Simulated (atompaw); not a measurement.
## PBEsol PAW (atompaw) dataset for plutonium, scalar-relativistic all-electron reference.

The input file (atompaw 4.2.0.5):

```
Pu 94
GGA-PBESOL scalarrelativistic loggrid 2001 logderivrange -6 5 276
7 7 6 5 0 0
7 1 0
6 2 0
5 3 6
0 0 0
c
c
c
c
c
v
v
c
c
c
c
v
v
c
c
c
v
c
v
3
3.00 2.70 2.20 1.80
n
n
y
1.3
n
y
0.55
n
bloechl besselshape
bessel
PWSCFOUT
UPFDX 0.0125d0 UPFXMIN -7.d0 UPFZMESH 94.d0
END
```

Command:

```bash
atompaw < Pu.input > Pu.log
```

Output (summary file):

```
Completed calculations for Pu (AE)

 Exchange-correlation type: GGA, Perdew-Burke-Ernzerhof modified (PBEsol)

 Radial integration grid is logarithmic
 r0 =   7.3908065E-05 h =   6.9473581E-03   n =      2001 rmax =   8.0000000E+01

 Scalar relativistic calculation

 AEatom converged in  39 iterations
   nz     =  94.00
   delta  =       1.716949320500E-15

 All Electron Orbital energies:
  n  l      occupancy      energy
  1  0      2.0000000E+00 -8.9941254E+03
  2  0      2.0000000E+00 -1.6954862E+03
  3  0      2.0000000E+00 -4.3094395E+02
  4  0      2.0000000E+00 -1.1107654E+02
  5  0      2.0000000E+00 -2.4794544E+01
  6  0      2.0000000E+00 -3.6073755E+00
  7  0      2.0000000E+00 -2.8545513E-01
  2  1      6.0000000E+00 -1.3965786E+03
  3  1      6.0000000E+00 -3.4847220E+02
  4  1      6.0000000E+00 -8.4180154E+01
  5  1      6.0000000E+00 -1.6384488E+01
  6  1      6.0000000E+00 -1.6473972E+00
  7  1      0.0000000E+00 -6.8685549E-02
  3  2      1.0000000E+01 -2.7959873E+02
  4  2      1.0000000E+01 -5.8035844E+01
  5  2      1.0000000E+01 -7.7857852E+00
  6  2      0.0000000E+00 -9.8496938E-02
  4  3      1.4000000E+01 -3.0613377E+01
  5  3      6.0000000E+00 -1.4681786E-01

 Total energy
   Total                    :   -59127.86651756364154

 ---
 Completed calculations for Pu (SC)

 Exchange-correlation type: GGA, Perdew-Burke-Ernzerhof modified (PBEsol)

 Radial integration grid is logarithmic
 r0 =   7.3908065E-05 h =   6.9473581E-03   n =      2001 rmax =   8.0000000E+01

 Scalar relativistic calculation

 SCatom converged in   4 iterations
   nz     =  94.00
   delta  =       1.184584180478E-15

 Valence Electron Orbital energies:
  n  l      occupancy      energy
   6  0      2.0000000E+00 -3.6073755E+00
   7  0      2.0000000E+00 -2.8545513E-01
   6  1      6.0000000E+00 -1.6473972E+00
   7  1      0.0000000E+00 -6.8685552E-02
   6  2      0.0000000E+00 -9.8496938E-02
   5  3      6.0000000E+00 -1.4681786E-01

 Total energy
   Total                    :   -59127.86651754134800
   Valence                  :    -1085.39711785457507

 PAW parameters:
       lmax =            3
         rc =    3.0127401460094938
        irc =         1529
   rc_shape =    2.7145791888974058
    rc_vloc =    2.2038589562655519
    rc_core =    1.8016970478305594
   Vloc: truncated form - Vps(r)=A.sin(qr)/r for r<rc
   Projector type: Bloechl + Gram-Schmidt ortho.
   Bessel compensation charge shape zeroed at   2.7146E+00

 Number of basis functions     8
 No.   n  nodes  l      Energy         Cp coeff         Occ
  1    6    5    0   -0.3607375E+01  0.1311714E+01  0.2000000E+01
  2    7    6    0   -0.2854551E+00 -0.1336867E+01  0.2000000E+01
  3    6    4    1   -0.1647397E+01  0.1098646E+01  0.6000000E+01
  4    7    5    1   -0.6868555E-01  0.3715117E+00  0.0000000E+00
  5    6    3    2   -0.9849694E-01 -0.1316753E+00  0.0000000E+00
  6  999    4    2    0.1300000E+01 -0.3804762E+00  0.0000000E+00
  7    5    1    3   -0.1468179E+00  0.9966154E+01  0.6000000E+01
  8  999    2    3    0.5500000E+00  0.1428467E+02  0.0000000E+00

 Eigenvalues of overlap operator (in the basis of projectors):
    1        4.50823530E-02
    2        3.04988505E-01
    3        8.05784019E-01
    4        1.97141923E+00
    5        2.52640899E+00
    6        4.30190738E+00
    7        9.88762932E+00
    8        1.88387446E+01

 Orbital leakage outside PAW augmentation regions
   orb  is_core?  %out_of_sphere
   1 0    T           0.00
   2 0    T           0.00
   3 0    T           0.00
   4 0    T           0.00
   5 0    T           0.00
   6 0    F           0.38
   7 0    F          77.89
   2 1    T           0.00
   3 1    T           0.00
   4 1    T          -0.00
   5 1    T           0.00
   6 1    F           3.91
   7 1    F          95.97
   3 2    T           0.00
   4 2    T           0.00
   5 2    T           0.00
   6 2    F          56.87
   4 3    T           0.00
   5 3    F           4.59

 Summary of PAW energies
   Total valence energy     :  -1085.39711295592519
   Smooth energy            :     32.77848758455281
   One center               :  -1118.17560054047794
   Smooth kinetic           :     28.50851658376494
   Vloc energy              :     11.19175469769879
   Smooth exch-corr         :    -15.46573607972948
   One-center xc            :   -952.14267048491843
```

The run took about 22 s on one core of a shared server CPU.
